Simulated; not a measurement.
The numbers below are computed, except where a source is named.
All-electron atom: the fermium ion Fm2+ in [Rn] 5f(up 6.5, down 5.5) (fractional occupations, a model configuration).

Level of theory: non-relativistic Kohn-Sham, SCAN, spin-polarised, spherical densities, point nucleus; meta-GGA in the generalised Kohn-Sham scheme; relativity is left out, which matters for an element this heavy (a radial shooting solver on a logarithmic mesh with Libxc functionals).

Energy parts (eV):
total: -851410.70
kinetic: 851253.51
electron-nucleus: -2019416.95
Hartree: 330395.22
exchange-correlation: -13642.48

Orbitals (lengths in bohr, moments of r in powers of bohr; r(max) is where P^2 peaks):
orbital,occ.,eigenvalue (eV),r(max),<r>
1s down,1,-119569.8,0.01004,0.01511
1s up,1,-119569.8,0.01004,0.01511
2s up,1,-21123.01,0.05413,0.06302
2s down,1,-21122.98,0.05413,0.06302
2p up,3,-20490.91,0.04190,0.05311
2p down,3,-20490.90,0.04190,0.05311
3s up,1,-5487.806,0.1455,0.1558
3s down,1,-5487.683,0.1455,0.1558
3p up,3,-5170.355,0.1361,0.1476
3p down,3,-5170.226,0.1361,0.1476
3d up,5,-4578.308,0.1059,0.1275
3d down,5,-4578.175,0.1059,0.1275
4s up,1,-1457.262,0.3136,0.3272
4s down,1,-1457.200,0.3136,0.3272
4p up,3,-1305.410,0.3098,0.3255
4p down,3,-1305.334,0.3098,0.3255
4d up,5,-1022.501,0.2965,0.3191
4d down,5,-1022.394,0.2966,0.3191
4f up,7,-629.9438,0.2477,0.3005
4f down,7,-629.7628,0.2477,0.3005
5s up,1,-328.4566,0.6326,0.6620
5s down,1,-327.6606,0.6324,0.6620
5p up,3,-266.3424,0.6476,0.6854
5p down,3,-265.5351,0.6474,0.6854
5d up,5,-156.3919,0.6832,0.7475
5d down,5,-155.5846,0.6829,0.7478
6s up,1,-52.7772,1.363,1.519
6s down,1,-52.7425,1.365,1.522
6p up,3,-36.2037,1.502,1.714
6p down,3,-36.1200,1.507,1.715
5f up,6.5,-27.4402,0.7902,1.018
5f down,5.5,-26.7172,0.7904,1.022

The highest occupied level is 5f down at -26.717 eV. The electron density at the nucleus is 7.238e+05 e/bohr^3. Spin moment in Bohr magnetons: 1. The spin density at the nucleus is -0.6112 e/bohr^3 (1s -0.0010, 2s -0.1340, 3s -0.1785, 4s 0.0304, 5s -0.6030, 6s 0.2749). Virial ratio -V/T = 2.00018. The density falls to 0.001 e/bohr^3 at r = 3.52 bohr.

The run behind this took 0.21 s (wall time) on one thread (processor not recorded).
